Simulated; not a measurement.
Two isomers of CH4BNO2: A = `NB(O)C=O`, B = `NB1OCO1`.

Calculated with an electronic-structure code (gas phase, PBE0-D4/def2-TZVP geometries, no zero-point term in ΔE). CBS: MP2 limit from def2 TZ/QZ plus the TZ coupled-cluster correction, frozen cores. Functionals use def2-TZVPP. B3LYP here is the variant with VWN-RPA as its local correlation; programs differ in this. One conformer a species, not always the lowest.

Task: Which isomer does CCSD(T)/CBS put lower? Give the gap. (Best estimate.)

Result: The calculation gave: B, by 50.5 kJ/mol.

Task: Give E(B) − E(A) in kJ/mol with MP2/def2-TZVPP, B3LYP-D4, r2SCAN-D4, BLYP-D4, CCSD(T)/def2-TZVPP, B2PLYP, CCSD(T)/def2-SVP. (An estimate is asked.)

Result: The calculation gave: MP2/def2-TZVPP -56.2, B3LYP-D4 -41.0, r2SCAN-D4 -56.2, BLYP-D4 -28.1, CCSD(T)/def2-TZVPP -51.4, B2PLYP -45.3, CCSD(T)/def2-SVP -47.5. None reverses the order clearly.

Task: Does the order hold for the free energy at 298.15 K (harmonic terms from PBE0-D4)? (Estimate.)

Result: The calculation gave: Yes: G(B) − G(A) = -38.9 kJ/mol, for one conformer each.

Largest T1 diagnostic: 0.014.

From PBE to PBE0 (25 % exact exchange), in def2-TZVPP and without D4, E(B) − E(A) moves by −12.6 kJ/mol. Leaving LDA and LC-ωPBE aside and taking each functional with its dispersion term where it has one, the values, not all of them listed here, spread over 39.2 kJ/mol, from PBE-QIDH to BLYP-D4. LDA lies −25.4 kJ/mol from PBE without D4.

Wall times of runs on species here (9 atoms): BLYP-D4/def2-TZVPP single point (2 runs), 1.9 to 2.4 s each; B3LYP-D4/def2-TZVPP single point (2 runs), 3.2 to 4.1 s each; r2SCAN-D4/def2-TZVPP single point (2 runs), 4 to 5.5 s each; PBE0-D4/def2-TZVP vibrational analysis (2 runs), 1.8 to 2.1 min each. They ran on 2 to 4 threads of Arm Neoverse V2 (where recorded). Some hosts were shared with other jobs. The program was a development build.
